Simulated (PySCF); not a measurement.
Predicted microwave data (PBE0/def2-SVPD in PySCF (dipole) on a GFN2-xTB geometry, gas phase) for one isomer of C5H5NO2:

```
Rotational constants : A = 9063, B = 854.2, C = 784.4 MHz
Dipole components    : |μa| = 4.01 D, |μb| = 0.78 D, |μc| = 0.00 D
Inertial defect      : -3.17 u·Å²
κ                    : -0.98
```

Problem. Which structure is it? (One computed conformer of each.)
A. `[N:1]#[C:2][CH2:3]/[CH:4]=[CH:5]\[C:6](=[O:7])[OH:8]` with C2–C3–C4–C5 123°, C4–C5–C6–O7 3°, C5–C6–O8–H 180°
B. `[CH3:1][NH:2][C:3](=[O:4])[C:5]#[C:6][CH:7]=[O:8]` with C1–N2–C3–O4 0°
C. `[CH2:1]=[C:2]([CH2:3][C:4]#[N:5])[C:6](=[O:7])[OH:8]` with C1–C2–C3–C4 -32°, C1–C2–C6–O7 174°, C2–C6–O8–H 179°
D. `[CH2:1]=[CH:2][O:3][C:4](=[O:5])[CH2:6][C:7]#[N:8]` with C1–C2–O3–C4 180°, C2–O3–C4–O5 2°, O3–C4–C6–C7 74°
E. `[CH2:1]=[C:2]([C:3]#[N:4])[C:5](=[O:6])[O:7][CH3:8]` with C1–C2–C5–O6 0°, C2–C5–O7–C8 180°
F. `[CH3:1][O:2][C:3](=[O:4])/[CH:5]=[CH:6]/[C:7]#[N:8]` with C1–O2–C3–O4 0°, O2–C3–C5–C6 180°

Solution. F. It is COC(=O)/C=C/C#N, a near-prolate asymmetric top, point group Cs. The candidates at the same level (rigid rotor, commonest isotopes):

```tsv
SMILES	A (MHz)	B (MHz)	C (MHz)	μa (D)	μb (D)	μc (D)	Δ (u·Å²)	point group	rotor
C=C(CC#N)C(=O)O	4880	1235	1022	3.42	1.19	1.34	-18.20	C1	asymmetric top
CNC(=O)C#CC=O	6869	794.1	726.3	2.30	2.49	1.69	-14.15	C1	near-prolate asymmetric top
N#CC/C=C\C(=O)O	5522	1009	936.4	3.50	1.78	1.85	-52.67	C1	near-prolate asymmetric top
C=C(C#N)C(=O)OC	3200	1760	1143	1.49	1.70	0.00	-3.18	Cs	asymmetric top
COC(=O)/C=C/C#N	9063	854.2	784.4	4.01	0.78	0.00	-3.17	Cs	near-prolate asymmetric top
C=COC(=O)CC#N	3690	1288	1051	2.14	0.89	2.70	-48.55	C1	asymmetric top
```

`C=C(C#N)C(=O)OC` has B 106 % too high; `N#CC/C=C\C(=O)O` has A 39 % too low; `CNC(=O)C#CC=O` has A 24 % too low; `C=COC(=O)CC#N` has A 59 % too low; `C=C(CC#N)C(=O)O` has A 46 % too low. In the right answer the mirror of this Cs structure is the ab plane, so μc vanishes by symmetry. No structure here is proved a minimum.

Cost: 6 timed runs behind this (TDDFT PBE0/def2-SVPD; inputs of 13 atoms) took 23 to 61 s of wall time each (median 37 s), on one thread of various AMD EPYC, Arm Neoverse and Intel Xeon processors. The hosts were shared, so the times are rough.
